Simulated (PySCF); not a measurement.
# Relaxation of singlet At(OH)₃

These are results of PySCF, PBE0, basis At def2-SVP with ECP60, O def2-SVP, H def2-SVP (scalar-relativistic core potentials, no spin–orbit coupling, density fitting), not measurements. A (50,194) grid was used.

A hand-made trigonal planar (heavy-atom frame) start, of C3h symmetry, held to at least that symmetry:

Coordinates in bohr (charge 0 multiplicity 1):
```
At    0.0000    0.0000    0.0000
O     3.9685    0.0000    0.0000
O    -1.9842    3.4368    0.0000
O    -1.9842   -3.4368    0.0000
H     5.1346   -1.3897    0.0000
H    -1.3638    5.1415    0.0000
H    -3.7708   -3.7519    0.0000
```

**Question.** What does it relax to?

**Answer.** It ends at C3h with At–O 2.181 Å (×3), O–H 0.969 Å (×3); At–O–H 109.6° (×3), O–At–O 120.0° (×3). A frequency run shows 5 imaginary modes, down to 515i cm⁻¹, so it is a higher-order saddle point. Other isomers or separated fragments may lie lower.

**Question.** How much energy is released, and in how many steps?

**Answer.** 29.7 kJ/mol in 7 steps.

No spin–orbit coupling is included, which matters more the heavier the element.

Run times: of two timed runs behind this (inputs of 7 atoms), the shorter needed 40 s of wall time and the longer 1.8 min, on 2 threads (processor not recorded).
